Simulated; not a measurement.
All-electron atom: Fr2+ in [Hg] 6p5.

All-electron calculation, scalar-relativistic Kohn-Sham, BLYP, spin-polarised, spherical densities, finite nucleus; open shells are filled with parallel spins first (spin-orbit coupling, left out, can overturn this in heavy ions); Fermi nuclear charge, rms radius 5.6951 fm. Program: a radial shooting solver on a logarithmic mesh with Libxc functionals.

Energy parts (Ry):
| part | energy |
|---|---|
| total | -48497.2205 |
| kinetic | 55787.2686 |
| electron-nucleus | -121674.4045 |
| Hartree | 18246.7163 |
| exchange-correlation | -856.8010 |

Orbitals (lengths in bohr, moments of r in powers of bohr; r(max) is where P^2 peaks):
| orbital | occ. | eigenvalue (Ry) | <r^2> | r(max) | <r> |
|---|---|---|---|---|---|
| 1s up | 1 | -7447.901 | 0.0003056 | 0.008955 | 0.01480 |
| 1s down | 1 | -7447.899 | 0.0003056 | 0.008955 | 0.01480 |
| 2s up | 1 | -1363.648 | 0.004600 | 0.05253 | 0.06222 |
| 2s down | 1 | -1363.647 | 0.004600 | 0.05253 | 0.06222 |
| 2p up | 3 | -1153.509 | 0.004005 | 0.04426 | 0.05718 |
| 2p down | 3 | -1153.507 | 0.004005 | 0.04426 | 0.05718 |
| 3s up | 1 | -337.2622 | 0.02949 | 0.1483 | 0.1605 |
| 3s down | 1 | -337.2610 | 0.02949 | 0.1483 | 0.1605 |
| 3p up | 3 | -278.0076 | 0.03102 | 0.1497 | 0.1635 |
| 3p down | 3 | -278.0062 | 0.03102 | 0.1497 | 0.1635 |
| 3d up | 5 | -221.9896 | 0.02575 | 0.1221 | 0.1484 |
| 3d down | 5 | -221.9882 | 0.02575 | 0.1221 | 0.1484 |
| 4s up | 1 | -82.46448 | 0.1384 | 0.3316 | 0.3503 |
| 4s down | 1 | -82.46233 | 0.1384 | 0.3316 | 0.3503 |
| 4p up | 3 | -63.06058 | 0.1598 | 0.3519 | 0.3751 |
| 4p down | 3 | -63.05833 | 0.1598 | 0.3519 | 0.3751 |
| 4d up | 5 | -41.99393 | 0.1764 | 0.3561 | 0.3914 |
| 4d down | 5 | -41.99144 | 0.1764 | 0.3561 | 0.3914 |
| 4f up | 7 | -19.12395 | 0.1863 | 0.3141 | 0.3972 |
| 4f down | 7 | -19.12125 | 0.1863 | 0.3141 | 0.3971 |
| 5s up | 1 | -17.45932 | 0.6285 | 0.7037 | 0.7497 |
| 5s down | 1 | -17.45354 | 0.6285 | 0.7038 | 0.7497 |
| 5p up | 3 | -11.72170 | 0.8066 | 0.7822 | 0.8473 |
| 5p down | 3 | -11.71606 | 0.8061 | 0.7823 | 0.8471 |
| 5d up | 5 | -5.40327 | 1.219 | 0.9069 | 1.033 |
| 5d down | 5 | -5.39324 | 1.214 | 0.9068 | 1.032 |
| 6s up | 1 | -3.22905 | 3.367 | 1.571 | 1.736 |
| 6s down | 1 | -3.18616 | 3.358 | 1.567 | 1.732 |
| 6p up | 3 | -1.97959 | 5.198 | 1.900 | 2.151 |
| 6p down | 2 | -1.93251 | 5.242 | 1.898 | 2.158 |

The highest occupied level is 6p down at -26.293 eV. The density falls to 0.001 e/bohr^3 at r = 3.99 bohr. The spin density at the nucleus is -6.520 e/bohr^3 (1s -0.732, 2s 0.236, 3s 0.262, 4s 0.150, 5s 0.522, 6s -6.959). Spin moment in Bohr magnetons: 1. Summed over all electrons, <r^2> = 57.21 bohr^2, which gives a Langevin (diamagnetic) susceptibility term of -45.3 x 10^-6 cm^3/mol. For comparison, the ionisation energy in NIST's Atomic Spectra Database is 34 eV (semi-empirical). In exact Kohn-Sham theory the highest level is minus the ionisation energy, but local and semilocal functionals leave it too shallow, through self-interaction and a potential that decays too fast; potentials with the right tail come closer.

The calculation behind this took 0.39 s of wall time on one thread (processor not recorded).
